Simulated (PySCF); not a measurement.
A PySCF script (with the pyscf-properties extension) for the NMR shieldings of `F[SiH2]/C(=C\C(=C)C)SC`, C6H11FSSi, on a GFN2-xTB geometry:

```python
import basis_set_exchange as bse
import numpy as np
from pyscf import gto, dft
from pyscf.prop import nmr

atoms = """
C    -1.902259   -1.596628   -1.251838
C    -1.387674   -0.530494   -0.629592
C    -2.290483    0.517893   -0.059808
C     0.054480   -0.422317   -0.521406
C     0.815159    0.530402    0.040527
Si    0.390026    2.153079    0.914675
F    -0.530305    1.850665    2.205131
S     2.586879    0.409309    0.020928
C     2.994931   -1.196725   -0.726152
H    -2.964891   -1.728478   -1.361119
H    -1.284304   -2.373238   -1.670978
H    -2.157774    0.592370    1.016016
H    -3.329128    0.267462   -0.261721
H    -2.078077    1.489842   -0.499621
H     0.554796   -1.268912   -0.976955
H     1.598005    2.732860    1.474993
H    -0.374380    3.074034    0.085376
H     2.543013   -2.000805   -0.152510
H     2.679903   -1.225244   -1.765340
H     4.076937   -1.264396   -0.667583
"""
names = dict.fromkeys(["C", "Si", "F", "S", "H"], "pcSseg-1")
basis = {el: gto.basis.parse(bse.get_basis(n, elements=[el], fmt="nwchem")) for el, n in names.items()}
mol = gto.M(atom=atoms, basis=basis, charge=0, verbose=0)
mf = dft.RKS(mol, xc="PBE0")
mf.grids.level = 2
mf.grids.alignment = dft.numint.BLKSIZE   # the property module wants whole blocks of grid points
mf.conv_tol = 1e-9
mf.kernel()

calc = nmr.RKS(mf)   # GIAO
C = mf.mo_coeff
Co = C[:, mf.mo_occ > 0]
resp = mf.gen_response(singlet=True, hermi=2)
def vind(x):   # induced exchange potential for any number of trial vectors
    d = np.einsum("pi,xij,qj->xpq", C, 2 * x.reshape(-1, C.shape[1], Co.shape[1]), Co, optimize=True)
    return np.einsum("xpq,pi,qj->xij", resp(d - d.transpose(0, 2, 1)), C, Co, optimize=True).ravel()
mo1, _ = nmr.rhf.solve_mo1(calc, with_cphf=vind)
sigma = calc.kernel(mo1)
for i, s in enumerate(sigma):   # ppm
    print("%2d %-2s %9.2f" % (i, mol.atom_pure_symbol(i), np.trace(s) / 3))
```

Question: What does it print?

Answer: 
```
 0 C      61.27
 1 C      36.27
 2 C     164.56
 3 C      43.80
 4 C      48.78
 5 Si    356.35
 6 F     378.76
 7 S     453.81
 8 C     166.93
 9 H      26.41
10 H      26.49
11 H      29.12
12 H      29.75
13 H      29.58
14 H      25.38
15 H      26.61
16 H      26.14
17 H      29.49
18 H      29.42
19 H      29.46
```

These numbers come from an equivalent density-fitted implementation of the same equations, which agrees with the script to about 0.01 ppm for H and up to a few tenths of a ppm for heavy atoms, so last digits may differ.

Question: Turn these shieldings into chemical shifts. δ = σ(ref) − σ, references computed at the same level: ¹³C (σref 186.93) and ²⁹Si (σref 349.16) and ¹H (σref 31.72) against TMS; CFCl3 for ¹⁹F (σref 170.95); ³³S (σref 503.73) against CS2.

Answer: Averaging equivalent atoms: C 1: 150.7; C 3: 143.1; C 4: 138.1; C 0: 125.7; C 2: 22.4; C 8: 20.0; Si 5: -7.2; F 6: -207.8; S 7: 50; H 14: 6.34; H 15/16: 5.34; H 9: 5.31; H 10: 5.23; H 17/18/19: 2.26; H 11/12/13: 2.23 ppm. Unscaled 19F shifts against computed CFCl3 carry errors that often reach 10 to 50 ppm.

Size and cost of the density-fitted run: 222 basis functions, 89 s wall time on 1 thread of an Arm Neoverse N1, shared host; peak memory 1.1 GiB.
